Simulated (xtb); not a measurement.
xtb input:

```bash
xtb mol.xyz --gfnff --opt tight --chrg 1 --uhf 0
```
mol.xyz:
```
2

Zn    -0.00000000    -0.00000000    -0.74981373
Cl     0.00000000     0.00000000     1.32320071
```

Question: What final total energy does it print?

Answer: 1.38924 Eh (GFN-FF).
